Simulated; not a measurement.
One composition, many first guesses: InH2(CH3). Multiplicity 1 throughout.

Level of theory: PBE/def2-TZVP with def2 ECPs, restricted as run.

|  | start | first stationary point | final structure | point group | ΔE (kcal/mol) |
|---|---|---|---|---|---|
| A | T-shaped, trans H/H | very flat minimum | same bonds, trigonal planar | Cs | 0.0 |
| B | trigonal planar | very flat minimum | same bonds, trigonal planar | Cs | 0.0 |
| C | pyramidal, angles summing to 284° | very flat minimum | same bonds, trigonal planar; against D: another conformation or arrangement | C1 | 0.0 |
| D | T-shaped, trans C/H | very flat minimum | same bonds, trigonal planar | Cs | 0.0 |

ΔE is the electronic energy of the final structure above the lowest one found. Bonds are judged by distance (1.2 times the sum of covalent radii, 1.32 for bridging hydrogen, 1.5 where pieces are held stiffly; atoms across a flat four-ring of two O, N, S or halogen bridges, and doubly bridged s-block atoms, are not joined). An optimiser finds the nearest stationary point, so a lower structure may exist.
